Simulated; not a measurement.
Consider the formal exchange of groups at a C–B bond: `FB([SiH3])C[SiH3]` + `C1[SiH2][SiH2]1` → `[SiH3]CC1[SiH2][SiH2]1` + `FB[SiH3]`.

Gas-phase electronic energies from the program, PBE0-D4/def2-TZVP geometries. CBS: MP2 limit from def2 TZ/QZ plus the TZ coupled-cluster correction, frozen cores. DFT in def2-TZVPP. B3LYP here is the variant with VWN-RPA as its local correlation; programs differ in this. Each species was taken in one conformer, which may not be the lowest.

`FB([SiH3])C[SiH3]`:

Cartesian coordinates in Å:
```
F 1.844 -0.333 1.248
B 1.034 -0.100 0.214
Si 0.954 -1.536 -1.236
C 0.187 1.192 0.223
Si -1.521 0.815 0.940
H 2.297 -1.708 -1.858
H -0.013 -1.174 -2.309
H 0.546 -2.847 -0.658
H -0.006 1.566 -0.787
H 0.626 1.985 0.837
H -1.403 0.375 2.353
H -2.369 2.033 0.877
H -2.175 -0.267 0.157
```

`C1[SiH2][SiH2]1`:

Z-matrix (Å, degrees):
```
C
Si 1 1.897
Si 1 1.897 2 72.6
H 1 1.088 2 117.1 3 112.0
H 1 1.088 2 117.1 3 -112.1
H 2 1.482 1 116.2 3 -111.6
H 2 1.482 1 116.2 3 111.6
H 3 1.482 1 116.2 2 111.6
H 3 1.482 1 116.2 2 -111.6
```

`[SiH3]CC1[SiH2][SiH2]1`:

Z-matrix (Å, degrees):
```
Si
C 1 1.879
H 1 1.489 2 109.8
H 1 1.489 2 109.7 3 118.7
H 1 1.489 2 111.8 3 -120.7
C 2 1.523 1 111.4 3 -60.1
H 2 1.096 1 108.2 3 61.9
H 2 1.096 1 109.3 3 176.7
Si 6 1.906 2 121.8 1 76.2
Si 6 1.907 2 122.8 1 164.7
H 6 1.093 2 113.0 1 -58.9
H 9 1.482 6 117.7 2 -127.5
H 9 1.483 6 114.8 2 9.7
H 10 1.483 6 115.0 2 -8.0
H 10 1.483 6 117.3 2 128.9
```

`FB[SiH3]`:

```xyz
7

F    -0.231    0.373    2.145
B    -0.356    0.726    0.878
Si    0.256   -0.508   -0.620
H    -0.851    1.804    0.675
H     1.198    0.233   -1.504
H    -0.932   -0.880   -1.440
H     0.917   -1.749   -0.135
```

(1) Is it downhill or uphill in electronic energy at CCSD(T)/CBS, and by how much? (Best estimate.)

(2) What do these levels give: PBE-D4, B2PLYP, r2SCAN, PBE0, B3LYP, MP2/CBS(def2)? (Estimate.)

Largest T1 diagnostic among the species: 0.014.

Results:

(1) The calculation gave: Uphill: ΔE = +19.9 kcal/mol.

(2) Computed: PBE-D4 20.7, B2PLYP 20.7, r2SCAN 22.4, PBE0 21.6, B3LYP 21.3, MP2/CBS(def2) 19.8 kcal/mol.

The D4 term adds −1.2 kcal/mol with B3LYP and −0.7 kcal/mol with PBE0; it sums over pairs of atoms, weighted by their polarisabilities, and B3LYP, whose exchange is more repulsive, gets the larger term.

Wall times of runs on species here (7 to 15 atoms): PBE-D4/def2-TZVPP single point (4 runs), 1.2 to 3.6 s each on 2 to 4 threads, plus one NVIDIA H100 GPU for one of the runs; PBE0-D4/def2-TZVPP single point (4 runs), 1.2 to 4.4 s each on 2 to 4 threads, plus one NVIDIA H100 GPU for one of the runs; CCSD(T)/def2-TZVPP single point (4 runs), 4.3 s to 4.4 min each on 2 to 4 threads, plus one NVIDIA H100 GPU for one of the runs; PBE0-D4/def2-TZVP vibrational analysis (3 runs), 35 s to 3.5 min each on 2 to 4 threads. They ran on various AMD EPYC and Arm Neoverse processors (where recorded). Some hosts and some GPUs were shared, and the program was a development build.
